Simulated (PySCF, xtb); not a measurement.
In(Me)2(PH2) (C2H8InP), SMILES [CH3][In]([CH3])[PH2].

GFN2-xTB (xtb) at its own geometry gives an orbital gap of 2.97 eV and a dipole moment of 1.58 D.

Geometry: B3LYP-D3(BJ)/def2-SVP. The structure was generated by enumeration; whether it is a known compound was not checked. The def2 effective core potentials stand for the cores of In; spin–orbit coupling is left out. One conformer was computed; it need not be the lowest.

**Question.** What does PBE/def2-TZVP run with PySCF give? (Estimate from the structure and the level; the computed values follow.)

**Answer.** gap 3.70 eV (levels -5.59 and -1.89 eV), dipole 1.52 D.
